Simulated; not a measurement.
Basis sets compared for trans-NiI2(py)2 (C10H10I2N2Ni). Total charge 0; singlet. Geometry PBE-D4/def2-SVP. The program on 2 threads of AMD EPYC 7R13 on a shared host and a share (18 GiB) of an NVIDIA H100 80GB HBM3; times are rough, and most runs start from earlier orbitals.

Cartesian coordinates in Å:
```
C -2.556 -0.473 -1.077
C -3.951 -0.539 -1.098
C -4.671 -0.130 0.033
C -3.959 0.318 1.154
C -2.562 0.329 1.114
C 2.563 -0.172 -1.159
C 3.959 -0.154 -1.203
C 4.676 0.131 -0.033
C 3.960 0.376 1.147
C 2.565 0.316 1.123
I 0.044 -2.037 1.520
I -0.095 2.035 -1.520
N -1.875 -0.053 0.013
N 1.877 0.053 -0.014
Ni 0.000 0.000 0.000
H -1.950 -0.753 -1.950
H -4.460 -0.900 -2.003
H -5.771 -0.161 0.041
H -4.474 0.651 2.067
H -1.960 0.642 1.978
H 1.958 -0.355 -2.058
H 4.469 -0.352 -2.156
H 5.776 0.162 -0.041
H 4.472 0.603 2.093
H 1.964 0.465 2.030
```

In the def2 sets I takes a core potential; there is no spin–orbit coupling. Single mean-field runs in def2-TZVP are fitted with def2-universal-jkfit. The restricted singlet is unstable towards broken spin symmetry in Hartree–Fock (as tested in another run); at PBE-D4/def2-SVP, PBE-D4/def2-TZVP, PBE0-D4/def2-SVP, PBE0-D4/def2-TZVP this wasn't settled. No other spin state of charge 0 was run.

Binding counts from free atoms (C triplet, I doublet, N quartet, Ni triplet, H doublet) in the same basis, without a counterpoise term.

```csv
level,functions,energy (Eh),HOMO (eV),LUMO (eV),binding per atom (eV),wall time
PBE-D4/def2-SVP,301,-2599.0660,-4.13,-2.99,4.93,3.5 s
PBE0-D4/def2-SVP,301,-2599.1321,-5.86,-1.75,4.78,4.1 s
```

Q: Estimate the rows for PBE-D4/def2-TZVP (with forces), PBE0-D4/def2-TZVP.

A: 
```
                         level  functions  energy (Eh)  HOMO (eV)  LUMO (eV)  binding per atom (eV)  wall time
PBE-D4/def2-TZVP (with forces)        577   -2599.8346      -4.52      -3.21                   4.84      5.5 s
             PBE0-D4/def2-TZVP        577   -2599.8841      -6.03      -1.98                   4.69      5.5 s
```
